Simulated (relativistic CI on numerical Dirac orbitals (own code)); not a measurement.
Radial parameters of Hs¹⁰⁶⁺

Computed by Dirac-Coulomb-Breit CI, KLI orbitals optimised for each configuration, model QED (radiative potential, 1s self-energy scaled to tabulated hydrogen-like ionisation energies), unscaled Slater integrals (own radial code, finite nucleus).

Slater integrals F^k, G^k are unscaled and averaged over j, outside the closed core (none); ζ comes from projecting the Hamiltonian with its Breit term on Σ l·s of the shell.

- 1s2s: G^0(1s,2s) = 1.1527e+06 cm⁻¹; <r>(1s) = 0.01042, <r^2>(1s) = 0.000157, <r>(2s) = 0.04135, <r^2>(2s) = 0.002095 (bohr units).
- 1s2p: G^1(1s,2p) = 1.0466e+06, ζ(2p) = 5.3461e+07 cm⁻¹; <r>(1s) = 0.01042, <r^2>(1s) = 0.0001569, <r>(2p) = 0.0398, <r^2>(2p) = 0.00199 (bohr units).
- 1s3s: G^0(1s,3s) = 289460 cm⁻¹; <r>(1s) = 0.01041, <r^2>(1s) = 0.0001567, <r>(3s) = 0.1007, <r^2>(3s) = 0.01175 (bohr units).

Averages of the first 10 configurations, taken without configuration mixing, which lowers the lowest level and can move excited configurations by several eV; other configurations of the list can lie among them:

```tsv
Configuration	Parity	States	Average energy above the lowest level (eV)
1s²	even	1	3
1s2s	even	4	141282
1s2p	odd	12	147945
1s3s	even	4	170565
1s3p	odd	12	172545
1s3d	even	20	173928
1s4s	even	4	180334
1s4p	odd	12	181151
1s4d	even	20	181729
1s4f	odd	28	181915
```

A run of the calculation behind this took 4 s of wall time on one thread (processor not recorded).
